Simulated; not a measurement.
Reactions of `[CH3][InH][CH2]F`.

Calculated with an electronic-structure code (gas phase, PBE0-D4/def2-TZVP geometries, no zero-point term in ΔE). CBS: MP2 limit from def2 TZ/QZ plus the TZ coupled-cluster correction, frozen cores. This one scheme is used for every species. DFT in def2-TZVPP. def2 core potentials past Kr. For Br, Ge, In outer-core shells are correlated without core-valence functions, which leaves a few kJ/mol of doubt a bond. Scalar relativity is left out up to krypton. One conformer a species, not always the lowest. Close contacts that the SMILES don't draw, and that count in the energies: Cl···B 2.33 Å in `B[Si](O)([SiH3])Cl`.

| reaction | PBE0-D4 (kJ/mol) | PBE-D4 (kJ/mol) |
| --- | --- | --- |
| `[CH3][InH][CH2]F` + `[OH][GeH]([OH])[Cl]` → `C[O][GeH]([OH])[Cl]` + `F[CH2][InH2]` | 79 | 79 |
| `[CH3][InH][CH2]F` + `CC(F)[SiH2]N` → `[CH3][In]([NH2])[CH2]F` + `CC(F)[SiH3]` | 31 | 25 |
| `[CH3][InH][CH2]F` + `B[Si](O)([SiH3])Cl` → `[BH2][InH][CH2]F` + `C[Si](O)([SiH3])Cl` | -41 | -30 |
| `[CH3][InH][CH2]F` + `CC(Cl)Br` → `[CH3][InH][Br]` + `CC(Cl)CF` | -235 | -220 |
| `[CH3][InH][CH2]F` + `C=NCF` → `F[CH2][InH][F]` + `C=NCC` | -117 | -119 |
| `[CH3][InH][CH2]F` + H₂S → `[CH3][InH][SH]` + `CF` | -145 | -139 |
| `[CH3][InH][CH2]F` + `C=C=COC` → `C=C=C[O][InH][CH3]` + `CCF` | -152 | -149 |
| `[CH3][InH][CH2]F` + `[F][Zn][CH2]S` → `F[CH2][InH2]` + `C[CH](S)[Zn][F]` | 30 | 30 |
| `[CH3][InH][CH2]F` + `C=CF` → `[CH3][InH]/[CH]=C\F` + `CF` | -37 | -33 |

Q: Give the CCSD(T)/CBS values in the same order. (Estimate.)

A: Computed: 86, 22, -50, -236, -126, -145, -165, 36, -41 kJ/mol.

Largest T1 diagnostic: 0.016, for `[F][Zn][CH2]S`.

Wall times of runs on species here (3 to 13 atoms): PBE-D4/def2-TZVPP single point (26 runs), 0.2 to 12 s each on 2 to 4 threads, plus one NVIDIA H100 GPU for one of the runs; PBE0-D4/def2-TZVP vibrational analysis (19 runs), 2.9 s to 3.9 min each on 2 to 4 threads, plus one NVIDIA H100 GPU for one of the runs. They ran on various AMD EPYC, Arm Neoverse and Intel Xeon processors (where recorded). Some hosts and some GPUs were shared with other jobs. The program was a development build.
